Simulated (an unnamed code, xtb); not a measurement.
One start relaxed at several levels (xtb for GFN2-xTB, else the unnamed code in def2-TZVP with def2 ECPs; the unnamed code runs unrestricted): CI3, start shape: trigonal planar.

```xyz
4

C      0.0000     0.0000     0.0000
I     -0.1135     1.5818    -1.4519
I     -1.7114    -0.4701     1.2136
I      1.8249    -1.1117     0.2382
```
Charge 0, spin multiplicity 2.

The start has about D3h symmetry, which a relaxation tends to keep; saddle points are then followed down their imaginary modes, and whether a run stops on one can hang on numerical noise. Bonds are judged by distance (1.2 times the sum of covalent radii, 1.32 for bridging hydrogen, 1.5 where pieces are held stiffly; atoms across a flat four-ring of two O, N, S or halogen bridges, and doubly bridged s-block atoms, are not joined).

The multiplicity alone is fixed; the levels may sit in different spatial states.

```tsv
level	first stationary point	lowering from it (kcal/mol)	final structure	point group	C–I bonds (Å)	lowest mode (cm⁻¹)	rough cost (core-s, shared machine)
GFN2-xTB	first-order saddle, 278i cm⁻¹	2.3	same bonds, pyramidal, angles summing to 349°	C3v	2.099	104	-
PBE-D3(BJ)	first-order saddle, 170i cm⁻¹	0.7	same bonds, pyramidal, angles summing to 353°	C3v	2.089	103	200
```

Spin–orbit coupling is left out, which matters for heavy atoms.
GFN2-xTB: This xTB method has no spin polarisation; the multiplicity only sets the occupations.
PBE-D3(BJ): At the end point <S²> = 0.75.
